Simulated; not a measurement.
Results of a calculation; reference values are marked as such.
Ni XX, 9 electrons, occupied as [He] 2s2 2p5.

Level of theory: scalar-relativistic Kohn-Sham, PBE, spin-polarised, spherical densities, finite nucleus; open shells are filled with parallel spins first; Fermi nuclear charge, rms radius 3.7757 fm (a radial shooting solver on a logarithmic mesh with Libxc functionals).

Energy parts (hartree):
| part | energy |
|---|---|
| total | -1293.30393 |
| kinetic | 1314.21821 |
| electron-nucleus | -2786.21411 |
| Hartree | 219.22371 |
| exchange-correlation | -40.53174 |

Orbitals (lengths in bohr, moments of r in powers of bohr):
orbital  occ.  eigenvalue (hartree)  <1/r>
1s up       1             -332.2789  28.11
1s down     1             -332.1118  28.12
2s up       1             -63.55505  6.274
2s down     1             -63.27609  6.259
2p up       3             -59.06221  6.152
2p down     2             -58.72871  6.140

The highest occupied level is 2p down at -1598.1 eV. For comparison, the ionisation energy in NIST's Atomic Spectra Database is 1646 eV (semi-empirical). In exact Kohn-Sham theory the highest level is minus the ionisation energy, but local and semilocal functionals leave it too shallow, through self-interaction and a potential that decays too fast; potentials with the right tail come closer. Spin moment in Bohr magnetons: 1. The spin density at the nucleus is -1.809 e/bohr^3 (1s -6.632, 2s 4.824). The electron density at the nucleus is 1.967e+04 e/bohr^3 (large components only). The density falls to 0.001 e/bohr^3 at r = 0.80 bohr.

Cost: the calculation behind this took 0.07 s of wall time on one thread (processor not recorded).
